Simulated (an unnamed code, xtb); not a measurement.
Bond length: GFN2-xTB against PBE0 for 12 species with Ge–H bonds (Å; each level at its own relaxed geometries; xtb for GFN2-xTB; the unnamed code for the rest; where no basis is named, def2-TZVP; DFT functionals carry a dispersion term only where D3 is named).

```json
[
 {"species": "trigermane (SMILES [GeH3][GeH2][GeH3]), singlet", "quantity": "mean Ge–H bond", "GFN2-xTB": "1.503"},
 {"species": "Ge2H2O2, bonds 2 Ge–H, 4 Ge–O (C2v), singlet", "quantity": "mean Ge–H bond", "GFN2-xTB": "1.505"},
 {"species": "GeH2(SiH3)2, singlet", "quantity": "mean Ge–H bond", "GFN2-xTB": "1.519"},
 {"species": "GeH2(OH)2, singlet", "quantity": "mean Ge–H bond", "GFN2-xTB": "1.493"},
 {"species": "GeHCl3, singlet", "quantity": "mean Ge–H bond", "GFN2-xTB": "1.523"},
 {"species": "Ge2H10Si2, [SiH3][GeH]([SiH3])[GeH3] (Cs), singlet", "quantity": "mean Ge–H bond", "GFN2-xTB": "1.513"},
 {"species": "[Ge3H7]+, singlet", "quantity": "mean Ge–H bond", "GFN2-xTB": "1.522"},
 {"species": "C2H8Ge2 (SMILES C=[CH][GeH2][GeH3]), singlet", "quantity": "mean Ge–H bond", "GFN2-xTB": "1.503"},
 {"species": "GeH3(tBu) (SMILES C[C](C)(C)[GeH3]), singlet", "quantity": "mean Ge–H bond", "GFN2-xTB": "1.499"},
 {"species": "[C4H11Ge]+, singlet", "quantity": "mean Ge–H bond", "GFN2-xTB": "1.494"},
 {"species": "ClGe2H3, [Cl][Ge][GeH3] (Cs), singlet", "quantity": "mean Ge–H bond", "GFN2-xTB": "1.517"},
 {"species": "digermane (SMILES [GeH3][GeH3]), singlet", "quantity": "mean Ge–H bond", "GFN2-xTB": "1.498"}
]
```

Question: In which direction, and by how much, should these GFN2-xTB values differ from PBE0?

Answer: Over these rows GFN2-xTB lies above PBE0 in 0 and below it in 12. Mean signed difference -0.028 Å (median -0.031), mean absolute 0.028 Å. Range: -0.043 (GeH3(tBu) (SMILES C[C](C)(C)[GeH3]), singlet) to -0.002 (GeHCl3, singlet); nearest: GeHCl3, singlet.

```csv
species,quantity,GFN2-xTB,PBE,PBE0,GFN2-xTB − PBE0
"trigermane (SMILES [GeH3][GeH2][GeH3]), singlet",mean Ge–H bond,1.503,1.549,1.538,-0.035
"Ge2H2O2, bonds 2 Ge–H, 4 Ge–O (C2v), singlet",mean Ge–H bond,1.505,1.549,1.536,-0.031
"GeH2(SiH3)2, singlet",mean Ge–H bond,1.519,1.552,1.541,-0.022
"GeH2(OH)2, singlet",mean Ge–H bond,1.493,1.545,1.533,-0.040
"GeHCl3, singlet",mean Ge–H bond,1.523,1.538,1.525,-0.002
"Ge2H10Si2, [SiH3][GeH]([SiH3])[GeH3] (Cs), singlet",mean Ge–H bond,1.513,1.550,1.540,-0.026
"[Ge3H7]+, singlet",mean Ge–H bond,1.522,1.541,1.531,-0.008
"C2H8Ge2 (SMILES C=[CH][GeH2][GeH3]), singlet",mean Ge–H bond,1.503,1.550,1.540,-0.036
"GeH3(tBu) (SMILES C[C](C)(C)[GeH3]), singlet",mean Ge–H bond,1.499,1.552,1.542,-0.043
"[C4H11Ge]+, singlet",mean Ge–H bond,1.494,1.535,1.525,-0.031
"ClGe2H3, [Cl][Ge][GeH3] (Cs), singlet",mean Ge–H bond,1.517,1.554,1.542,-0.025
"digermane (SMILES [GeH3][GeH3]), singlet",mean Ge–H bond,1.498,1.548,1.537,-0.039
```

PBE0 is itself an approximate functional, so these are differences between two approximations. How the rows were picked: each rests on the lowest structure that PBE0 found for a species, here main-group singlets alone whose bonds of this kind lie within 0.06 Å of each other, and only if it has the bonds drawn (isomer and cluster sets apart). 25 such values of this class stand on points that pass the checks (modes over 15 cm⁻¹, clear bonding, no singlet with degenerate open orbitals and, where defined, T1 under 0.022 for singlets or 0.03 for open shells and <S²> within 0.1 of the pure value); species with a large T1 in CCSD(T) are not taken. For 17 of them GFN2-xTB reaches like points (same bonds, angles within 12°, torsions within 30°, angle sums at three-coordinate atoms within 8°) that pass too; the other 8 are left out, so the spread may be understated. These 12, one a species, are a random draw from those not tabulated elsewhere. Differences are taken before rounding.

GeH3(tBu) (SMILES C[C](C)(C)[GeH3]), singlet: The multiplicity was held at 1; other spin states were not compared, and one may lie lower.
